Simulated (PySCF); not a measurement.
C7H10N2: calculation and literature

Atom-mapped SMILES (the numbers label the heavy atoms): `[CH3:1][N:2]([CH3:3])[c:4]1[cH:5][cH:6][cH:7][n:8][cH:9]1` (H(Xn): hydrogen on atom n).

Published estimates (parent shift plus substituent increments) and measurements: δ $^{13}$C C4 147.0; C7 138.2; C9 135.8; C6 123.8; C5 118.8 ppm (estimated from measurements, as parent shift plus tabulated substituent increment; solution, not stated per compound (mostly CDCl3 or CCl4); Pretsch, Buehlmann, Badertscher, Structure Determination of Organic Compounds, 4th ed. (2009)).

- σ from GIAO-PBE0/pcSseg-1
- structure optimised with PBE0-D3(BJ)/def2-SVP
- program: PySCF
- non-relativistic Hamiltonian, gas phase, one conformer, equivalent nuclei averaged

Q: How close does the calculation come?

A: 
Reference values: estimated from measurements, as parent shift plus tabulated substituent increment (solution, not stated per compound (mostly CDCl3 or CCl4); Pretsch, Buehlmann, Badertscher, Structure Determination of Organic Compounds, 4th ed. (2009)).
| atoms | quantity | reference | computed | computed, scaled |
| --- | --- | --- | --- | --- |
| C4 | δ $^{13}$C | 147.0 | 146.0 | 140.5 |
| C7 | δ $^{13}$C | 138.2 | 142.5 | 137.1 |
| C9 | δ $^{13}$C | 135.8 | 137.0 | 131.8 |
| C6 | δ $^{13}$C | 123.8 | 128.2 | 123.3 |
| C5 | δ $^{13}$C | 118.8 | 119.4 | 114.8 |

Computed shifts are σ(ref) − σ with the named reference compound (TMS for H and C) calculated as an isolated molecule at the same level. The measured values may be among those fitted. Empirical linear scaling, fitted to shifts measured mostly in CDCl3 for H and C (δ vs TMS): $^{13}$C: δ = 177.62 − 0.967σ (rms 1.9 ppm, 903 shifts, 2.3 ppm with the 23 outliers that the fit left out). A few per cent of atoms miss by over 2 rms, more outside the fitted compound classes.

Q: How far are the unscaled $^{13}$C shifts from the references?

A: Mean signed difference +1.90 ppm, mean absolute 2.30 ppm over 5 comparisons; the largest is +4.4 ppm at C6 (aromatic CH).

5 of the 10 published NMR values on file for this molecule are compared.

The PBE0/pcSseg-1 NMR shielding run behind this (19 atoms in its input) took 35 s (wall time) on one thread (processor not recorded).
